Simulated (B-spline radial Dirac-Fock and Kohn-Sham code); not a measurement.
# Widths and yields of inner-shell holes in Fm

System: the Fm atom in the configuration [Rn] 5f10 6d2 7s2 (an excited configuration).

Level of theory: independent-particle radiative and Coulomb Auger rates from relativistic LDA hole-state orbitals, with Dirac-Fock energies; a radial B-spline solver.

Partial widths are in eV. Coster-Kronig decay leaves a hole in the same principal shell; its rates are the weakest part of the model, often 1.5 to 2.5 times too large and more for N holes. Holes without an open Auger channel, or with an unreliable SCF state, are not listed.

```
      hole  radiative  Auger  Coster-Kronig  total  fluorescence yield  lifetime (fs)
    K (1s)        127   2.42              0    129               0.981        0.00510
   L1 (2s)       3.79   2.37           11.3   17.5               0.217         0.0376
L2 (2p1/2)       6.43   3.16           2.67   12.3               0.524         0.0537
L3 (2p3/2)       5.28   5.05              0   10.3               0.511         0.0637
   M1 (3s)      0.196   1.86           18.4   20.5             0.00958         0.0321
M2 (3p1/2)      0.206   1.95           14.6   16.7              0.0123         0.0393
M3 (3p3/2)      0.233   2.93           8.99   12.2              0.0191         0.0542
M4 (3d3/2)      0.318   4.05          0.450   4.82              0.0659          0.137
M5 (3d5/2)      0.290   4.37              0   4.66              0.0622          0.141
   N1 (4s)     0.0135  0.610           15.0   15.6            0.000869         0.0422
N2 (4p1/2)     0.0161  0.650           11.5   12.2             0.00132         0.0540
N3 (4p3/2)     0.0110  0.753           8.70   9.47             0.00116         0.0695
N4 (4d3/2)    0.00747  0.899           5.40   6.31             0.00118          0.104
N5 (4d5/2)    0.00576   1.03           5.88   6.92                   ?              ?
N6 (4f5/2)   0.000268  0.748        0.00230  0.751            0.000357          0.877
N7 (4f7/2)   0.000237  0.836              0  0.836            0.000283          0.787
```

Q: What are the fluorescence yield and the lifetime of the N5 (4d5/2) hole?

A: The yield is the radiative width over the total, 0.000832, and the lifetime is ħ/Γ = 0.0952 fs.

Values without a named source are computed, but for edge energies of neutral atoms, which are taken from tables.
